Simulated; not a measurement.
Basis sets compared for (H2Al-mu-NHMe)3 (C₃H₁₈Al₃N₃). Total charge 0; singlet. Geometry PBE-D4/def2-SVP. The program on 4 threads of Arm Neoverse V2 on a shared host; times are rough, and most runs start from earlier orbitals.

```xyz
27

Al    0.9031    1.7241   -0.9333
H     1.6439    2.6856    0.1209
H     0.7710    2.1180   -2.4896
N    -0.9130    1.3684   -0.2441
C    -1.6001    2.6576    0.0468
Al   -0.9943    0.1920    1.3332
H    -2.5306    0.0966    1.8065
H     0.1713    0.6494    2.3456
N    -0.4525   -1.5775    0.6272
C    -1.5655   -2.5650    0.5525
Al    0.4542   -1.5126   -1.1232
H     1.2508   -2.8973   -1.3284
H    -0.6582   -1.0112   -2.1765
N     1.7631   -0.0615   -0.8940
C     2.7055   -0.2863    0.2357
H    -1.4178    0.9005   -1.0166
H    -1.5903    3.3384   -0.8316
H    -1.0716    3.1741    0.8742
H    -2.6546    2.5004    0.3567
H     0.2374   -1.9389    1.3054
H    -2.3310   -2.2021   -0.1618
H    -2.0645   -2.7008    1.5334
H    -1.2102   -3.5557    0.1955
H     2.3119   -0.0867   -1.7700
H     2.1714   -0.1348    1.1955
H     3.1275   -1.3148    0.2207
H     3.5430    0.4402    0.2192
```

Binding counts from free atoms (Al doublet, H doublet, N quartet, C triplet) in the same basis, without a counterpoise term.

```csv
level,functions,energy (Eh),HOMO (eV),LUMO (eV),binding per atom (eV),wall time
HF/STO-3G,75,-1001.2298,-8.28,11.76,3.53,0.45 s
HF/6-31G,129,-1013.1264,-10.65,3.08,2.43,1.2 s
PBE-D4/def2-SVP,228,-1015.6318,-6.29,-0.47,3.61,3.8 s
PBE0-D4/def2-SVP,228,-1015.7576,-7.57,0.34,3.57,6.5 s
```

Problem. Estimate the rows for PBE-D4/def2-TZVP (with forces), PBE0-D4/def2-TZVP.

Solution. 
```
                         level  functions  energy (Eh)  HOMO (eV)  LUMO (eV)  binding per atom (eV)  wall time
PBE-D4/def2-TZVP (with forces)        405   -1016.2076      -6.36      -0.80                   3.58      9.5 s
             PBE0-D4/def2-TZVP        405   -1016.3212      -7.61      -0.01                   3.54       17 s
```
